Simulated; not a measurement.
Mulliken charges of `N#[C][GeH2][SH]` from ωB97M-V/def2-TZVPP (PBE0-D4/def2-TZVP geometry).

| atom | x (Å) | y (Å) | z (Å) | charge (e) |
| --- | --- | --- | --- | --- |
| N1 | 1.848 | -1.782 | 0.780 | -0.043 |
| C2 | 1.092 | -0.927 | 0.627 | -0.174 |
| Ge3 | -0.166 | 0.506 | 0.336 | 0.193 |
| S4 | -1.674 | -0.136 | -1.139 | -0.245 |
| H5 | 0.656 | 1.702 | -0.148 | 0.067 |
| H6 | -0.895 | 0.755 | 1.654 | 0.072 |
| H7 | -0.799 | -0.187 | -2.157 | 0.130 |

Question: By hand: the dipole of these point charges (1 e Å = 4.8032 D).

Answer: Σ q r = (-0.016, 0.513, 0.030) e Å, of length 0.514 e Å = 2.47 D.

Question: How does the dipole of the full density compare? (Estimate.)

Answer: The calculation gave: (-0.326, 0.616, -0.144) e Å, 3.42 D; the point charges give 0.72 times that, at 30° from its direction.

Point charges leave out the atoms' own dipoles, such as those of lone pairs, and Mulliken's split depends on the basis, so the two needn't agree.

Wall-clock times of runs on this molecule (7 atoms): PBE0-D4/def2-TZVPP single point, 1.9 s; PBE0-D4/def2-TZVP vibrational analysis, 61 s. They ran on 2 threads of Intel Xeon 6975P-C. The hosts were shared with other jobs. The program was a development build.
